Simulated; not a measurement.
C2H4F2Si can be A, `F[C@H]1C[Si@@H]1F`, or B, `FC1(F)C[SiH2]1`.

Calculated with an electronic-structure code (gas phase, PBE0-D4/def2-TZVP geometries, no zero-point term in ΔE). CBS: MP2 limit from def2 TZ/QZ plus the TZ coupled-cluster correction, frozen cores. DFT in def2-TZVPP. B3LYP here is the variant with VWN-RPA as its local correlation; programs differ in this.

Q: Which is lower in electronic energy at CCSD(T)/CBS, and by how much? (An estimate is asked.)

A: Computed: A, by 44.2 kcal/mol.

Q: Give E(B) − E(A) in kcal/mol with ωB97M-V, CCSD(T)/def2-SVP, BLYP-D4, PBE0-D4, HF/def2-TZVPP, B3LYP, CCSD/def2-TZVPP. (Best estimate.)

A: The calculation gave: ωB97M-V 42.3, CCSD(T)/def2-SVP 35.4, BLYP-D4 41.0, PBE0-D4 40.8, HF/def2-TZVPP 44.6, B3LYP 42.4, CCSD/def2-TZVPP 43.8. None reverses the order clearly.

Q: Does the order hold for the free energy at 298.15 K (harmonic terms from PBE0-D4)? (An estimate is asked.)

A: The calculation gave: Yes: G(B) − G(A) = +42.6 kcal/mol.

Largest T1 diagnostic: 0.013.

From PBE to PBE0 (25 % exact exchange), in def2-TZVPP and without D4, E(B) − E(A) moves by +1.6 kcal/mol. Leaving LDA and LC-ωPBE aside and taking each functional with its dispersion term where it has one, the values, not all of them listed here, spread over 4.8 kcal/mol, from revPBE-D4 to BHLYP-D4. LDA lies −1.8 kcal/mol from PBE without D4.

Wall-clock times of runs on species here (9 atoms): BLYP-D4/def2-TZVPP single point (2 runs), 2.9 to 3.1 s each; PBE0-D4/def2-TZVPP single point (2 runs), 4 to 4.2 s each; B97M-V/def2-TZVPP single point (2 runs), 13 to 14 s each; PBE0-D4/def2-TZVP vibrational analysis (2 runs), 3 to 3.2 min each. They ran on 2 threads of Arm Neoverse V1 or Arm Neoverse V2. The hosts were shared, so the times are rough. The program was a development build.
